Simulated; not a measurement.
`BC(=C)[AsH2]`. The species carries charge 0 and has multiplicity 1.

```
atom   x (Å)   y (Å)   z (Å)
  B1  -0.170   0.823   1.104
  C2  -0.163  -0.050  -0.164
  C3  -1.286  -0.146  -0.891
 As4   1.400  -1.051  -0.807
  H5  -1.186   1.386   1.403
  H6   0.800   0.956   1.792
  H7  -2.187   0.384  -0.587
  H8  -1.358  -0.741  -1.799
  H9   2.394   0.086  -0.600
 H10   1.756  -1.649   0.549
```

Problem. What are the harmonic wavenumbers in cm⁻¹ at PBE0-D4/def2-TZVP (finite differences of forces, unscaled)? (Best estimate.)

Solution. Computed: 69, 103, 249, 308, 311, 523, 636, 740, 818, 883, 965, 992, 1020, 1049, 1180, 1266, 1438, 1643, 2199, 2206, 2568, 2656, 3116, 3201.

Problem. Is this a minimum?

Solution. Yes, all 24 modes are real.

Problem. Give the ideal-gas thermochemistry at 298.15 K and 1 bar (rigid rotor, harmonic oscillator; point group Cs, symmetry number 1).

Solution. Zero-point energy 180.3 kJ/mol; H(298) − E = 199.6 kJ/mol; entropy 336.1 J/(mol·K), of which translation 168.1, rotation 108.9, vibration 59.1; G(298) − E = 99.4 kJ/mol. Modes under 100 cm⁻¹ are hindered rotations or soft bends, so the harmonic entropy is rough.

Wall-clock times of runs on this molecule (10 atoms): PBE0-D4/def2-TZVP relaxation, 10 s; PBE0-D4/def2-TZVP vibrational analysis, 69 s. They ran on 4 threads (processor not recorded). The program was a development build.
